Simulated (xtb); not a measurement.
All values below come from GFN2-xTB (xtb).

```
xtb start.xyz --ohess tight --gfn 2 --chrg 0 --uhf 0 --iterations 400

# start.xyz
4

Al    -0.156052    -0.002091    -0.276424
I      2.171296    -0.107992     0.873296
H     -1.081848    -1.292118    -0.006677
H     -0.933395     1.402201    -0.142873
```

Output:

```
[...]
          :                      SETUP                      :
          :.................................................:
          :  # basis functions                  22          :
          :  # atomic orbitals                  20          :
          :  # shells                            8          :
          :  # electrons                        12          :
          :  max. iterations                   400          :
          :  Hamiltonian                  GFN2-xTB          :
          :  restarted?                      false          :
          :  GBSA solvation                  false          :
          :  PC potential                    false          :
          :  electronic temp.          300.0000000     K    :
          :  accuracy                    1.0000000          :
          :  -> integral cutoff          0.2500000E+02      :
          :  -> integral neglect         0.1000000E-07      :
          :  -> SCF convergence          0.1000000E-05 Eh   :
          :  -> wf. convergence          0.1000000E-03 e    :
          :  Broyden damping             0.4000000          :
          :  net charge                          0          :
          :  unpaired electrons                  0          :
          ...................................................

 iter      E             dE          RMSdq      gap      omega  full diag
   1     -5.9929404 -0.599294E+01  0.327E-05    5.05       0.0  T
   2     -5.9929404 -0.497380E-13  0.172E-05    5.05    2915.2  T
   3     -5.9929404 -0.222045E-13  0.176E-05    5.05    2838.8  T

   *** convergence criteria satisfied after 3 iterations ***

         #    Occupation            Energy/Eh            Energy/eV
      -------------------------------------------------------------
         1        2.0000           -0.7533701             -20.5002
         2        2.0000           -0.5398354             -14.6897
         3        2.0000           -0.4478057             -12.1854
         4        2.0000           -0.4455659             -12.1245
         5        2.0000           -0.4423387             -12.0366
         6        2.0000           -0.4361573             -11.8684 (HOMO)
         7                         -0.2504907              -6.8162 (LUMO)
         8                         -0.2328405              -6.3359
         9                         -0.2062845              -5.6133
        10                         -0.1697024              -4.6178
        11                         -0.1650344              -4.4908
       ...                                ...                  ...
        20                          1.1529012              31.3720
      -------------------------------------------------------------
                  HL-Gap            0.1856667 Eh            5.0522 eV
             Fermi-level           -0.3433240 Eh           -9.3423 eV


         :::::::::::::::::::::::::::::::::::::::::::::::::::::
         ::                     SUMMARY                     ::
         :::::::::::::::::::::::::::::::::::::::::::::::::::::
         :: total energy              -5.964966289264 Eh    ::
         :: gradient norm              0.000109573310 Eh/a0 ::
         :: HOMO-LUMO gap              5.052246928796 eV    ::
         ::.................................................::
         :: SCC energy                -5.992940254083 Eh    ::
         :: -> isotropic ES            0.028826821873 Eh    ::
         :: -> anisotropic ES          0.001230168735 Eh    ::
         :: -> anisotropic XC         -0.014236167426 Eh    ::
         :: -> dispersion             -0.001969219094 Eh    ::
         :: repulsion energy           0.027973964819 Eh    ::
         :: add. restraining           0.000000000000 Eh    ::
         :: total charge               0.000000000000 e     ::
         :::::::::::::::::::::::::::::::::::::::::::::::::::::

           -------------------------------------------------
          |                Numerical Hessian                |
           -------------------------------------------------
step length          :   0.00500
SCC accuracy         :   0.30000
Hessian scale factor :   1.00000
frozen atoms in %    :   0.00000    0
RMS gradient         :   0.00011
estimated CPU  time      0.00 min
estimated wall time      0.00 min

writing file <hessian>.

 projected vibrational frequencies (cm⁻¹)
eigval :       -0.00    -0.00    -0.00    -0.00    -0.00     0.00
eigval :      358.66   432.60   601.82   800.42  1837.08  1840.38
           -------------------------------------------------
          |                Property Printout                |
           -------------------------------------------------

    * Orbital Energies and Occupations

         #    Occupation            Energy/Eh            Energy/eV
      -------------------------------------------------------------
         1        2.0000           -0.7533701             -20.5002
         2        2.0000           -0.5398354             -14.6897
         3        2.0000           -0.4478057             -12.1854
         4        2.0000           -0.4455660             -12.1245
         5        2.0000           -0.4423387             -12.0366
         6        2.0000           -0.4361574             -11.8684 (HOMO)
         7                         -0.2504907              -6.8162 (LUMO)
         8                         -0.2328405              -6.3359
         9                         -0.2062845              -5.6133
        10                         -0.1697024              -4.6178
        11                         -0.1650344              -4.4908
        12                         -0.1150829              -3.1316
        13                         -0.0099586              -0.2710
        14                          0.0129205               0.3516
        15                          0.0204474               0.5564
        16                          0.1210915               3.2951
        17                          0.1739291               4.7329
       ...                                ...                  ...
        20                          1.1529012              31.3720
      -------------------------------------------------------------
                  HL-Gap            0.1856667 Eh            5.0522 eV
             Fermi-level           -0.3433240 Eh           -9.3423 eV

     #   Z          covCN         q      C6AA      α(0)
     1  13 Al       2.596     0.424    93.000    19.717
     2  53 I        0.829    -0.127   381.053    33.699
     3   1 H        0.884    -0.148     7.630     4.324
     4   1 H        0.884    -0.148     7.631     4.324

 Mol. C6AA /au·bohr⁶  :       1189.846592
 Mol. C8AA /au·bohr⁸  :      89456.344129
 Mol. α(0) /au        :         62.062821

Wiberg/Mayer (AO) data.
largest (>0.10) Wiberg bond orders for each atom

 ---------------------------------------------------------------------------
Molecule has the following symmetry elements: (C2) 2*(sigma)
It seems to be the C2v point group
     #   Z sym  total        # sym  WBO       # sym  WBO       # sym  WBO
 ---------------------------------------------------------------------------
     1  13 Al   3.161 --     2 I    1.367     3 H    0.897     4 H    0.897
     2  53 I    1.450 --     1 Al   1.367
     3   1 H    0.978 --     1 Al   0.897
     4   1 H    0.978 --     1 Al   0.897
 ---------------------------------------------------------------------------

Topologies differ in total number of bonds
Writing topology from bond orders to xtbtopo.mol

molecular dipole:
                 x           y           z       tot (Debye)
 q only:       -0.143       0.007      -0.041
   full:       -1.276       0.061      -0.363       3.376
molecular quadrupole (traceless):
                xx          xy          yy          xz          yz          zz
 q only:       -2.124       0.061      -0.085      -1.376       0.197       2.208
  q+dip:       -9.869       0.694       4.991      -5.010       0.307       4.878
   full:      -11.843       0.568       2.548      -6.948       0.761       9.295

           -------------------------------------------------
          |                Geometry Summary                 |
           -------------------------------------------------

      molecular mass/u    :      155.9018919
   center of mass at/Å    :        1.7371695      -0.0831704       0.6034805
  moments of inertia/u·Å² :        0.3437601E+01   0.1563210E+03   0.1597586E+03
rotational constants/cm⁻¹ :        0.4903895E+01   0.1078398E+00   0.1055194E+00

 * 3 selected distances

     #   Z          #   Z                                           value/Å
     1  13 Al       2  53 I                                       2.5072448 (max)
     1  13 Al       3   1 H                                       1.5352728
     1  13 Al       4   1 H                                       1.5352571 (min)

 * 2 distinct bonds (by element types)

   Z      Z             #   av. dist./Å        max./Å        min./Å
   1 H   13 Al          2     1.5352649     1.5352728     1.5352571
  13 Al  53 I           1     2.5072448     2.5072448     2.5072448

           -------------------------------------------------
          |               Frequency Printout                |
           -------------------------------------------------
 projected vibrational frequencies (cm⁻¹)
eigval :       -0.00    -0.00    -0.00    -0.00    -0.00     0.00
eigval :      358.66   432.60   601.82   800.42  1837.08  1840.38
 reduced masses (amu)
   1: 11.11   2: 24.58   3:116.98   4:101.99   5:119.95   6: 34.89   7:  3.74   8: 43.30
   9:  4.19  10:  3.05  11:  2.36  12:  1.57
 IR intensities (km·mol⁻¹)
   1:  1.11   2:  1.70   3:  0.28   4:  0.36   5:  0.29   6:  2.33   7:110.83   8:  3.15
   9:182.10  10:419.33  11:369.93  12:134.36
 Raman intensities (Ä⁴*amu⁻¹)
   1:  0.00   2:  0.00   3:  0.00   4:  0.00   5:  0.00   6:  0.00   7:  0.00   8:  0.00
   9:  0.00  10:  0.00  11:  0.00  12:  0.00
 output can be read by thermo (or use thermo option).
 writing <g98.out> molden fake output.
 recommended (thermochemical) frequency scaling factor: 1.0
           -------------------------------------------------
          |             Thermodynamic Functions             |
           -------------------------------------------------

c2v symmetry found (for desy threshold:  0.10E+00) used in thermo

          ...................................................
          :                      SETUP                      :
          :.................................................:
          :  # frequencies                           6      :
          :  # imaginary freq.                       0      :
          :  linear?                             false      :
          :  only rotor calc.                    false      :
          :  symmetry                              c2v      :
          :  rotational number                       2      :
          :  scaling factor                  1.0000000      :
          :  rotor cutoff                   50.0000000 cm⁻¹ :
          :  imag. cutoff                  -20.0000000 cm⁻¹ :
          :.................................................:

    mode    ω/cm⁻¹     T·S(HO)/kcal·mol⁻¹    T·S(FR)/kcal·mol⁻¹   T·S(vib)
   ------------------------------------------------------------------------
   ------------------------------------------------------------------------

   temp. (K)  partition function   enthalpy   heat capacity  entropy
                                   cal/mol     cal/K/mol   cal/K/mol   J/K/mol
 298.15  VIB   1.50                  546.185      4.678      2.638
         ROT  0.112E+05              888.752      2.981     21.508
         INT  0.168E+05             1434.937      7.659     24.145
         TR   0.188E+28             1481.254      4.968     41.023
         TOT                        2916.1911    12.6274    65.1684   272.6647

       T/K    H(0)-H(T)+PV         H(T)/Eh          T*S/Eh         G(T)/Eh
   ------------------------------------------------------------------------
    298.15    0.464725E-02    0.180223E-01    0.309636E-01   -0.129414E-01
   ------------------------------------------------------------------------

         :::::::::::::::::::::::::::::::::::::::::::::::::::::
         ::                  THERMODYNAMIC                  ::
         :::::::::::::::::::::::::::::::::::::::::::::::::::::
         :: total free energy          -5.977907652019 Eh   ::
         ::.................................................::
         :: total energy               -5.964966289264 Eh   ::
         :: zero point energy           0.013375014001 Eh   ::
         :: G(RRHO) w/o ZPVE           -0.026316376756 Eh   ::
         :: G(RRHO) contrib.           -0.012941362755 Eh   ::
         :::::::::::::::::::::::::::::::::::::::::::::::::::::

optimized geometry written to: xtbopt.xyz

           -------------------------------------------------
          | TOTAL ENERGY               -5.964966289264 Eh   |
          | TOTAL ENTHALPY             -5.946944029011 Eh   |
          | TOTAL FREE ENERGY          -5.977907652019 Eh   |
          | GRADIENT NORM               0.000109558950 Eh/α |
          | HOMO-LUMO GAP               5.052247059253 eV   |
           -------------------------------------------------

------------------------------------------------------------------------
```

Cost: around 0.18 core-seconds (rough).
